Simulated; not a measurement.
Calculated with an electronic-structure code (gas phase, PBE0-D4/def2-TZVP geometries, no zero-point term in ΔE). CCSD(T)/CBS adds triple-zeta CCSD(T) − MP2 to the extrapolated MP2 energy (def2 sets, frozen cores). Functionals use def2-TZVPP. For Se outer-core shells are correlated without core-valence functions, which leaves a few kJ/mol of doubt a bond. Scalar relativity is left out up to krypton. One conformer a species, not always the lowest.

`CS[SiH2][SeH]` + `C[SiH2]N` → `N[SiH2]C[SeH]` + `CS[SiH3]`  (formal exchange of groups at the Se–Si bond)

`CS[SiH2][SeH]`:

```xyz
10

C    -0.833   -1.434    0.514
S    -1.248   -0.463   -0.961
Si    0.362    0.912   -0.968
Se    0.430    2.157    0.952
H    -1.671   -2.105    0.695
H     0.069   -2.025    0.350
H    -0.702   -0.780    1.376
H     1.683    0.241   -1.068
H     0.111    1.774   -2.147
H     1.799    1.723    1.256
```

`C[SiH2]N`:

Cartesian coordinates in Å:
```
C 0.858 -0.197 -1.087
Si 0.143 -0.216 0.642
N -1.396 0.528 0.840
H 1.834 -0.692 -1.104
H 0.994 0.826 -1.447
H 0.204 -0.719 -1.791
H 1.087 0.495 1.548
H -0.002 -1.633 1.075
H -1.490 1.530 0.821
H -2.231 0.079 0.502
```

`N[SiH2]C[SeH]`:

Cartesian coordinates in Å:
```
N 0.892 -1.194 -0.887
Si -0.228 0.103 -0.845
C 0.084 1.095 0.710
Se -0.160 -0.050 2.283
H 0.928 -1.832 -0.108
H 1.096 -1.657 -1.757
H -1.674 -0.279 -0.809
H -0.002 0.912 -2.075
H 1.129 1.408 0.755
H -0.547 1.978 0.809
H -1.518 -0.484 1.923
```

`CS[SiH3]`:

Z-matrix (Å, degrees):
```
C
S 1 1.816
H 1 1.090 2 106.8
H 1 1.090 2 111.1 3 118.6
H 1 1.090 2 111.1 3 -118.6
Si 2 2.124 1 99.1 3 -180.0
H 6 1.483 2 106.4 1 179.9
H 6 1.488 2 111.1 1 60.0
H 6 1.488 2 111.1 1 -60.2
```

**Question.** Is it downhill or uphill in electronic energy at CCSD(T)/CBS, and by how much? (Best estimate.)

**Answer.** The program gave: Uphill: ΔE = +110.2 kJ/mol.

**Question.** What do these levels give: r2SCAN-D4, MP2/def2-TZVPP, CCSD(T)/def2-TZVPP, HF/def2-QZVPP, MP2/def2-QZVPP, SCS-MP2/def2-QZVPP? (Best estimate.)

**Answer.** The program gave: r2SCAN-D4 114.3, MP2/def2-TZVPP 108.2, CCSD(T)/def2-TZVPP 104.1, HF/def2-QZVPP 109.0, MP2/def2-QZVPP 111.7, SCS-MP2/def2-QZVPP 107.1 kJ/mol.

Largest T1 diagnostic among the species: 0.010.

Wall-clock times of runs on species here (9 to 11 atoms): PBE0-D4/def2-TZVPP single point (4 runs), 1.2 to 4.2 s each; r2SCAN-D4/def2-TZVPP single point (4 runs), 2.2 to 6 s each; MP2/def2-QZVPP single point (4 runs), 6.5 to 30 s each; PBE0-D4/def2-TZVP relaxation (4 runs), 6.5 to 89 s each; PBE0-D4/def2-TZVP vibrational analysis (2 runs), 39 to 96 s each; CCSD(T)/def2-TZVPP single point (4 runs), 16 s to 3.3 min each. They ran on 2 to 4 threads of Arm Neoverse V1 or Arm Neoverse V2 (where recorded). Some hosts were shared, and the program was a development build.
